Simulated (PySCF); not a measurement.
## Löwdin shares of the frontier orbitals

Species: Ga(CO)F3, CF3GaO.
Geometry (PBE0-D3(BJ)/def2-SVP, Å), atoms numbered from 1 in this order:
```
atom  x, y, z in Å
Ga1   -0.049   -0.057   -0.853
C2     0.111    0.066    1.392
O3     0.186    0.110    2.508
F4     1.662   -0.048   -1.182
F5    -0.955    1.415   -1.067
F6    -0.892   -1.582   -0.868
```

Computed, not measured: PySCF, TDDFT PBE0/def2-SVPD, vertical, gas phase, core orbitals frozen in the response. Relativistic effects, spin–orbit coupling among them, are left out although an element past zinc is present.

Frontier orbitals with the atoms that hold most of them (Löwdin shares over 4%, at most four atoms; ? is withheld):

```json
{"orbital": "HOMO-3", "ε (eV)": "-11.49", "atoms": "F4 54%, F5 20%, F6 19%, Ga1 6%"}
{"orbital": "HOMO-2", "ε (eV)": "-11.39", "atoms": "F4 37%, F6 35%, F5 22%, Ga1 7%"}
{"orbital": "HOMO-1", "ε (eV)": "-11.39", "atoms": "F5 42%, F6 28%, F4 24%, Ga1 7%"}
{"orbital": "HOMO", "ε (eV)": "-11.27", "atoms": "?"}
{"orbital": "LUMO", "ε (eV)": "-3.05", "atoms": "C2 56%, O3 35%, Ga1 5%"}
{"orbital": "LUMO+1", "ε (eV)": "-3.05", "atoms": "C2 56%, O3 35%, Ga1 5%"}
{"orbital": "LUMO+2", "ε (eV)": "-1.13", "atoms": "Ga1 53%, F5 14%, F4 14%, F6 14%"}
```

Q: Which atoms hold the HOMO, and with what shares?

A: F4 (bonded to Ga) 36%; F6 (bonded to Ga) 33%; F5 (bonded to Ga) 32%.

Within 0.005 eV of a neighbour in this list lie HOMO-2/HOMO-1 (point group found: C3v); within a degenerate set the shares of single atoms can hang on how the components are chosen.

Q: How does S1 compare with the orbital gap of 8.21 eV?

A: S1 is at 7.04 eV (f = 0.0012), 1.18 eV below the gap, made of HOMO→LUMO/LUMO+1 (≥88%). S1/S2 lie within about 0.01 eV of each other. Without the coupling terms of the response equations the lowest excitation would equal the gap.

Next come S2 at 7.04 eV (f 0.0011), HOMO→LUMO/LUMO+1 (≥85%); S3 at 7.14 eV (f 0.0000), HOMO-2/HOMO-1→LUMO/LUMO+1 (≥87%); S4 at 7.16 eV (f 0.0001), HOMO-2/HOMO-1→LUMO/LUMO+1 (≥79%); S5 at 7.16 eV (f 0.0000), HOMO-2/HOMO-1→LUMO/LUMO+1 (≥80%).

Orbitals of the list HOMO-3 to LUMO+2 that lie within 0.01 eV of each other are written together with a slash and their weights summed (≥ marks a lower bound); for degenerate orbitals outside that list single weights are arbitrary.

Löwdin shares depend on the basis, the more so with diffuse functions.

The TDDFT PBE0/def2-SVPD run behind this (6 atoms in its input) needed 18 s (wall time) on one thread of Arm Neoverse V2, with a peak memory of 0.7 GiB. The host was shared with other jobs, which can slow a run.
